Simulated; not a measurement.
Np25+, configuration [Xe] 4f14.

Calculated with a radial shooting solver on a logarithmic mesh with Libxc functionals: scalar-relativistic Kohn-Sham, BLYP, spin-polarised, spherical densities, finite nucleus; Fermi nuclear charge, rms radius 5.7436 fm.

Energy parts (eV):
| part | energy |
|---|---|
| total | -775789.45 |
| kinetic | 916412.12 |
| electron-nucleus | -1923769.18 |
| Hartree | 244024.94 |
| exchange-correlation | -12457.33 |

Orbitals (lengths in bohr, moments of r in powers of bohr; <r^-3> diverges for s and p1/2; r(max) is where P^2 peaks; r(90%) holds 90 % of the orbital's charge):
orbital  occ.  eigenvalue (eV)  r(90%)  <r^-3>    r(max)      <r^2>
1s          2        -119669.6  0.0249       -  0.007972  0.0002540
2s          2        -22986.42  0.0881       -   0.04751   0.003788
2p          6        -19149.09  0.0862   49760   0.04070   0.003403
3s          2        -6286.089   0.214       -    0.1345    0.02422
3p          6        -5222.513   0.224   12140    0.1375    0.02605
3d         10        -4313.831   0.211    1338    0.1124    0.02169
4s          2        -2058.036   0.448       -    0.2987     0.1107
4p          6        -1708.368   0.486    3253    0.3193     0.1289
4d         10        -1361.792   0.513   329.7    0.3216     0.1391
4f         14        -997.6285   0.522   75.17    0.2773     0.1339
5s          2        -887.6296   0.865       -    0.6040     0.4270
5p          6        -766.5189   0.948   950.1    0.6605     0.5109

The highest occupied level is 5p at -766.52 eV. The electron density at the nucleus is 7.47e+06 e/bohr^3 (large components only). Summed over all electrons, <r^2> = 8.630 bohr^2, which gives a Langevin (diamagnetic) susceptibility term of -6.84 x 10^-6 cm^3/mol.

The calculation behind this took 0.27 s on one thread (processor not recorded).
